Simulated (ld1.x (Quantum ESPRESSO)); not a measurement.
**Pseudopotential generation for lanthanum: TM, LDA (PZ), scalar-relativistic.**

Input for ld1.x (Quantum ESPRESSO) 7.5:

```
&input
   title='La', zed=57., rel=1, dft='PZ', iswitch=3,
   config='[Xe] 4f0 5d1 6s1.5 6p0.5',
   nld=4, rlderiv=4.10, eminld=-2.0, emaxld=5.0, deld=0.02
 /
 &inputp
   pseudotype=2, tm=.true., lloc=3,
   nlcc=.false.,
   file_pseudopw='La.UPF', file_wfcaegen='ae.wfc', file_wfcncgen='nc.wfc', file_beta='beta', file_chi='chi'
 /
4
6S  1  0   1.50   0.00  2.85  2.85  0.0
6P  2  1   0.50   0.00  3.35  3.35  0.0
5D  3  2   1.00   0.00  3.80  3.80  0.0
4F  4  3   0.00   0.00  1.80  1.80  0.0
 &test
   configts(1)='4f0 5d1 6s1.5 6p0.5'
 /
```

Command:

```bash
ld1.x < La.in > La.out
```

Resulting log (shortened: banner, matrices, multipoles, cross overlaps and the repeated all-electron block are left out):

```
Program LD1 v.7.5
     --------------------------- All-electron run ----------------------------

     La
     scalar relativistic calculation

     atomic number is 57.00
     dft =PZ   lsd =0 sic =0 latt =0  beta=0.20 tr2=1.0E-14
     Exchange-correlation= PZ
                           (   1   1   0   0   0   0   0)
     mesh =1253 r(mesh) = 100.17801 a.u. xmin = -7.00 dx = 0.01250
     1 Ry =  13.60569312 eV, c = 137.03599908

     n l     nl                  e(Ry)          e(Ha)          e(eV)
     1 0     1S 1( 2.00)     -2845.3368     -1422.6684    -38712.7790
     2 0     2S 1( 2.00)      -453.0659      -226.5330     -6164.2761
     2 1     2P 1( 6.00)      -406.2745      -203.1372     -5527.6458
     3 0     3S 1( 2.00)       -96.9059       -48.4529     -1318.4718
     3 1     3P 1( 6.00)       -81.9629       -40.9814     -1115.1614
     4 0     4S 1( 2.00)       -19.5769        -9.7884      -266.3569
     4 1     4P 1( 6.00)       -14.7130        -7.3565      -200.1802
     3 2     3D 1(10.00)       -60.4359       -30.2179      -822.2718
     5 0     5S 1( 2.00)        -2.9129        -1.4564       -39.6317
     5 1     5P 1( 6.00)        -1.6928        -0.8464       -23.0317
     4 2     4D 1(10.00)        -7.6734        -3.8367      -104.4026
     4 3     4F 1( 0.00)        -0.3784        -0.1892        -5.1480
     5 2     5D 1( 1.00)        -0.2693        -0.1346        -3.6635
     6 0     6S 1( 1.50)        -0.3047        -0.1524        -4.1461
     6 1     6P 1( 0.50)        -0.1241        -0.0620        -1.6880

     final scf error:  5.9E-15 reached in  34 iterations

     Etot =  -16973.658047 Ry,   -8486.829024 Ha, -230938.382568 eV

     Ekin =   17950.504442 Ry,    8975.252221 Ha,  244229.054840 eV
     Encl =  -41087.685871 Ry,  -20543.842935 Ha, -559026.445094 eV
     Eh   =    6556.764743 Ry,    3278.382372 Ha,   89209.328976 eV
     Exc  =    -393.241362 Ry,    -196.620681 Ha,   -5350.321290 eV

     normalization and overlap integrals

     s(1S/1S) =  1.000000  <r> =   0.0251  <r2> =    0.0009  r(max) =   0.0161
     s(2S/2S) =  1.000000  <r> =   0.1075  <r2> =    0.0136  r(max) =   0.0914
     s(2P/2P) =  1.000000  <r> =   0.0943  <r2> =    0.0108  r(max) =   0.0729
     s(3S/3S) =  1.000000  <r> =   0.2856  <r2> =    0.0932  r(max) =   0.2610
     s(3P/3P) =  1.000000  <r> =   0.2835  <r2> =    0.0932  r(max) =   0.2546
     s(4S/4S) =  1.000000  <r> =   0.6546  <r2> =    0.4835  r(max) =   0.6108
     s(4P/4P) =  1.000000  <r> =   0.6936  <r2> =    0.5470  r(max) =   0.6341
     s(3D/3D) =  1.000000  <r> =   0.2601  <r2> =    0.0798  r(max) =   0.2111
     s(5S/5S) =  1.000000  <r> =   1.5534  <r2> =    2.7120  r(max) =   1.4112
     s(5P/5P) =  1.000000  <r> =   1.8023  <r2> =    3.6830  r(max) =   1.5792
     s(4D/4D) =  1.000000  <r> =   0.7681  <r2> =    0.6844  r(max) =   0.6750
     s(4F/4F) =  1.000000  <r> =   1.1732  <r2> =    1.8432  r(max) =   0.7460
     s(5D/5D) =  1.000000  <r> =   2.9492  <r2> =   10.4286  r(max) =   2.2132
     s(6S/6S) =  1.000000  <r> =   4.3327  <r2> =   21.2391  r(max) =   3.7414
     s(6P/6P) =  1.000000  <r> =   5.8306  <r2> =   38.7933  r(max) =   4.9256

     ------------------------ End of All-electron run ------------------------

     --------------------- Generating NC pseudopotential ---------------------

      Generating local pot.: lloc=3, matching radius rcloc =   1.8000

      Wfc   6S  rcut= 2.878  Using Troullier-Martins method

      Wfc   6P  rcut= 3.343  Using Troullier-Martins method

      Wfc   5D  rcut= 3.788  Using Troullier-Martins method

     ------------------- End of pseudopotential generation -------------------

     Computing logarithmic derivative in   4.10916
     Computing logarithmic derivative in   4.10916
     Computing the partial wave expansion
     R is outside the sphere for l=    0 j= 0.00
     R is outside the sphere for l=    1 j= 0.00
     R is outside the sphere for l=    2 j= 0.00
       no projector for channel:   3

     ---------------------- Testing the pseudopotential ----------------------

     La
     scalar relativistic calculation

     atomic number is 57.00   valence charge is  3.00
     dft =PZ   lsd =0 sic =0 latt =0  beta=0.20 tr2=1.0E-14
     mesh =1253 r(mesh) = 100.17801 xmin = -7.00 dx = 0.01250

     n l     nl             e AE (Ry)        e PS (Ry)    De AE-PS (Ry)
     4 3     4F   1( 0.00)       -0.37837       -0.37837       -0.00000
     3 2     5D   1( 1.00)       -0.26927       -0.26927        0.00000
     1 0     6S   1( 1.50)       -0.30473       -0.30473       -0.00000
     2 1     6P   1( 0.50)       -0.12407       -0.12407       -0.00000

     eps = 2.7E-16  iter =  4

     Etot =  -16973.658047 Ry,   -8486.829024 Ha, -230938.382568 eV
     Etotps =    -2.516016 Ry,      -1.258008 Ha,     -34.232140 eV

     Ekin =       1.818415 Ry,       0.909207 Ha,      24.740791 eV
     Encl =      -6.873333 Ry,      -3.436666 Ha,     -93.516454 eV
     Ehrt =       1.975556 Ry,       0.987778 Ha,      26.878805 eV
     Ecxc =      -0.826544 Ry,      -0.413272 Ha,     -11.245704 eV
     Epseu=       1.389890 Ry,       0.694945 Ha,      18.910423 eV

     ---------------------- End of pseudopotential test ----------------------
```

Note: ghost states, extra bound levels that the all-electron valence spectrum of the same l lacks: s at -279.6 eV, p at -161.1 eV, s at -80.8 eV, p at -15.1 eV. A true bound ghost makes a file unfit for plane-wave use.

Generation and configuration tests took about 2.5 s on one core of a shared server CPU.
